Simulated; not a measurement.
Co2+, configuration [Ne] 3s2 3p5.75 3d7 4p0.25 (fractional occupations, a model configuration).

All-electron calculation, scalar-relativistic Kohn-Sham, Wu-Cohen GGA, spin-polarised, spherical densities, point nucleus; open shells are filled with parallel spins first. Program: a radial shooting solver on a logarithmic mesh with Libxc functionals.

Energy parts (eV):
total: -37857.308
kinetic: 38346.980
electron-nucleus: -90186.007
Hartree: 15572.744
exchange-correlation: -1591.026

Orbitals (lengths in bohr, moments of r in powers of bohr; <r^-3> diverges for s and p1/2):
[
 {"orbital": "1s up", "occ.": "1", "eigenvalue (eV)": "-7613.307", "<r^4>": "0.00004643", "<r^-3>": "-", "<r^2>": "0.004249", "<r>": "0.05621"},
 {"orbital": "1s down", "occ.": "1", "eigenvalue (eV)": "-7613.167", "<r^4>": "0.00004642", "<r^-3>": "-", "<r^2>": "0.004249", "<r>": "0.05621"},
 {"orbital": "2s up", "occ.": "1", "eigenvalue (eV)": "-920.6248", "<r^4>": "0.01039", "<r^-3>": "-", "<r^2>": "0.07720", "<r>": "0.2557"},
 {"orbital": "2s down", "occ.": "1", "eigenvalue (eV)": "-918.9030", "<r^4>": "0.01034", "<r^-3>": "-", "<r^2>": "0.07702", "<r>": "0.2554"},
 {"orbital": "2p up", "occ.": "3", "eigenvalue (eV)": "-791.9796", "<r^4>": "0.007867", "<r^-3>": "549.1", "<r^2>": "0.06224", "<r>": "0.2251"},
 {"orbital": "2p down", "occ.": "3", "eigenvalue (eV)": "-790.5943", "<r^4>": "0.007815", "<r^-3>": "550.3", "<r^2>": "0.06206", "<r>": "0.2248"},
 {"orbital": "3s up", "occ.": "1", "eigenvalue (eV)": "-125.1849", "<r^4>": "0.7687", "<r^-3>": "-", "<r^2>": "0.6885", "<r>": "0.7723"},
 {"orbital": "3s down", "occ.": "1", "eigenvalue (eV)": "-121.3896", "<r^4>": "0.7812", "<r^-3>": "-", "<r^2>": "0.6932", "<r>": "0.7747"},
 {"orbital": "3p up", "occ.": "3", "eigenvalue (eV)": "-88.4836", "<r^4>": "1.058", "<r^-3>": "69.92", "<r^2>": "0.7775", "<r>": "0.8122"},
 {"orbital": "3p down", "occ.": "2.75", "eigenvalue (eV)": "-84.7787", "<r^4>": "1.087", "<r^-3>": "69.10", "<r^2>": "0.7860", "<r>": "0.8162"},
 {"orbital": "3d up", "occ.": "5", "eigenvalue (eV)": "-30.5465", "<r^4>": "3.850", "<r^-3>": "6.315", "<r^2>": "1.255", "<r>": "0.9872"},
 {"orbital": "3d down", "occ.": "2", "eigenvalue (eV)": "-27.1218", "<r^4>": "4.564", "<r^-3>": "6.109", "<r^2>": "1.343", "<r>": "1.016"},
 {"orbital": "4s up", "occ.": "0", "eigenvalue (eV)": "-22.1717", "<r^4>": "62.30", "<r^-3>": "-", "<r^2>": "6.331", "<r>": "2.360"},
 {"orbital": "4s down", "occ.": "0", "eigenvalue (eV)": "-20.6401", "<r^4>": "68.87", "<r^-3>": "-", "<r^2>": "6.666", "<r>": "2.422"},
 {"orbital": "4p up", "occ.": "0.25", "eigenvalue (eV)": "-15.6017", "<r^4>": "134.8", "<r^-3>": "5.616", "<r^2>": "9.215", "<r>": "2.839"},
 {"orbital": "4p down", "occ.": "0", "eigenvalue (eV)": "-14.3830", "<r^4>": "147.7", "<r^-3>": "5.109", "<r^2>": "9.682", "<r>": "2.914"},
 {"orbital": "4d up", "occ.": "0", "eigenvalue (eV)": "-7.9491", "<r^4>": "789.6", "<r^-3>": "0.3689", "<r^2>": "22.55", "<r>": "4.446"}
]

The highest occupied level is 4p up at -15.602 eV. The configuration is held as typed, so some empty levels lie below it. The density falls to 0.001 e/bohr^3 at r = 3.24 bohr. Spin moment in Bohr magnetons: 3.5. Summed over all electrons, <r^2> = 17.68 bohr^2, which gives a Langevin (diamagnetic) susceptibility term of -14 x 10^-6 cm^3/mol.

The calculation behind this took 0.21 s of wall time on one thread (processor not recorded).
